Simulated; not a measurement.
Relaxation of a periodic cell of 20 atoms, B9HN9Cl (surface hBN monolayer, adsorbate HCl), to a largest force component of 0.03 eV/Å in at most 60 steps.

Theory: DFT PBE-D3(BJ), scalar-relativistic, plane waves, PAW. Settings: cutoff 420 eV, k mesh 2x2x1, gaussian smearing 0.05 eV, no spin polarisation.

```xyz
20
Lattice="7.5300 0.0000 0.0000 -3.7650 6.5212 0.0000 0.0000 0.0000 11.0000" Properties=species:S:1:pos:R:3
B 0.000 0.000 1.000
N 1.255 0.725 1.000
B -1.255 2.174 1.000
N 0.000 2.898 1.000
B -2.510 4.347 1.000
N -1.255 5.072 1.000
B 2.510 0.000 1.000
N 3.765 0.725 1.000
B 1.255 2.174 1.000
N 2.510 2.898 1.000
B 0.000 4.347 1.000
N 1.255 5.072 1.000
B 5.020 0.000 1.000
N 6.275 0.725 1.000
B 3.765 2.174 1.000
N 5.020 2.898 1.000
B 2.510 4.347 1.000
N 3.765 5.072 1.000
Cl 4.905 2.820 3.480
H 5.117 1.639 3.930
```

Q: Where does it end, and by what steps?

A: It converged. The force dipped under the threshold on the way, but the program's further checks kept it going. Limits of this set-up: slab without dipole correction. After 30 steps the energy has fallen by 0.940 eV; Cl19 moved furthest, 2.44 Å.

```
step  energy less start (eV)  largest force component (eV/Å)  accepted
   0                  0.0000                           2.617       yes
   2                 -0.7166                           0.584       yes
   4                 -0.8461                           0.220       yes
   6                 -0.8716                           0.087       yes
   8                 -0.8744                           0.105       yes
  10                 -0.8781                           0.026       yes
  12                 -0.8795                           0.365       yes
  14                 -0.8878                           0.016       yes
  16                 -0.8901                           0.050       yes
  18                 -0.8992                           0.324       yes
  20                 -0.9133                           0.392       yes
  22                 -0.9254                           0.037       yes
  24                 -0.9329                           0.276       yes
  26                 -0.9380                           0.128       yes
  28                 -0.9395                           0.063       yes
  30                 -0.9399                           0.007       yes
```

```xyz
20
Lattice="7.5300 0.0000 0.0000 -3.7650 6.5212 0.0000 0.0000 0.0000 11.0000" Properties=species:S:1:pos:R:3
B -0.116 0.144 0.995
N 1.134 0.872 0.986
B -1.377 2.329 0.994
N -0.122 3.046 0.985
B -2.631 4.496 0.986
N -1.376 5.220 0.984
B 2.389 0.147 0.986
N 3.643 0.872 0.985
B 1.134 2.322 0.989
N 2.389 3.046 0.989
B -0.122 4.496 0.985
N 1.133 5.220 0.985
B 4.892 0.144 0.994
N 6.153 0.872 1.033
B 3.643 2.322 0.989
N 4.899 3.046 0.985
B 2.388 4.495 0.989
N 3.644 5.220 0.986
Cl 6.082 0.913 4.444
H 6.127 0.885 3.142
```

Run time: 92 s on 1 thread of Intel(R) Xeon(R) 6975P-C (Granite Rapids), with other jobs on the host, peak memory 0.72 GiB.
